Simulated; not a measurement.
Gas-phase electronic energies from the program, PBE0-D4/def2-TZVP geometries. CBS: MP2 limit from def2 TZ/QZ plus the TZ coupled-cluster correction, frozen cores. This one scheme is used for every species. DFT in def2-TZVPP. For Se outer-core shells are correlated without core-valence functions, which leaves a few kJ/mol of doubt a bond. Scalar relativity is left out up to krypton. One conformer a species, not always the lowest.

Reaction (ligand exchange at a B–C bond): `BCB` + `O=C[SeH]` → `B[Se]C=O` + `BC`

`BCB`:

Z-matrix (Å, degrees):
```
C
B 1 1.551
B 1 1.550 2 108.9
H 1 1.106 2 102.2 3 -107.9
H 1 1.089 2 115.0 3 130.8
H 2 1.197 1 121.3 3 -118.6
H 2 1.197 1 119.8 3 60.6
H 3 1.197 1 121.4 2 118.0
H 3 1.197 1 119.8 2 -61.2
```

`O=C[SeH]`:

Cartesian coordinates in Å:
```
O -1.376 -0.102 1.122
C -0.426 0.160 0.457
Se 0.302 -1.049 -0.856
H 0.130 1.112 0.524
H 1.371 -0.121 -1.247
```

`B[Se]C=O`:

```xyz
7

B     0.211   -1.265   -0.622
Se   -1.109    0.097   -0.697
C    -0.269    1.299    0.603
O    -0.725    2.342    0.924
H     0.068   -2.229   -1.303
H     1.147   -1.116    0.105
H     0.677    0.872    0.989
```

`BC`:

Z-matrix (Å, degrees):
```
C
B 1 1.548
H 1 1.091 2 115.2
H 1 1.105 2 103.3 3 -114.8
H 1 1.091 2 115.2 3 130.4
H 2 1.199 1 120.9 3 -157.0
H 2 1.199 1 120.9 3 26.7
```

Task: Is it downhill or uphill in electronic energy at CCSD(T)/CBS, and by how much? (An estimate is asked.)

Result: Computed: Downhill: ΔE = -77.9 kJ/mol.

Task: What do these levels give: BLYP-D4, r2SCAN-D4, PBE-QIDH, LC-ωPBE, CCSD(T)/def2-SVP, HF/def2-TZVPP? (Best estimate.)

Result: The calculation gave: BLYP-D4 -72.9, r2SCAN-D4 -74.0, PBE-QIDH -75.9, LC-ωPBE -69.1, CCSD(T)/def2-SVP -75.2, HF/def2-TZVPP -69.2 kJ/mol.

Largest T1 diagnostic among the species: 0.016.

In def2-TZVPP, CCSD(T) changes the Hartree–Fock value by −8.3 kJ/mol (the triples alone add −2.4 kJ/mol) and MP2 changes it by −10.6 kJ/mol. Leaving LDA and LC-ωPBE aside and taking each functional with its dispersion term where it has one, the values, not all of them listed here, spread over 5.4 kJ/mol, from PBE-QIDH to CAM-B3LYP-D4.

Wall-clock times of runs on species here (5 to 9 atoms): CCSD(T)/def2-SVP single point (4 runs), 0.81 to 6.5 s each; LC-wPBE/def2-TZVPP single point (4 runs), 1.5 to 3.5 s each; CAM-B3LYP-D4/def2-TZVPP single point (4 runs), 1.6 to 4.7 s each; B3LYP-D4/def2-TZVPP single point (4 runs), 2.4 to 5 s each; PBE0-D4/def2-TZVP relaxation (4 runs), 12 to 52 s each; PBE0-D4/def2-TZVP vibrational analysis (4 runs), 38 s to 2.1 min each. They ran on 2 threads of Arm Neoverse N1 or Arm Neoverse V1 (where recorded). Some hosts were shared, so the times are rough. The program was a development build.
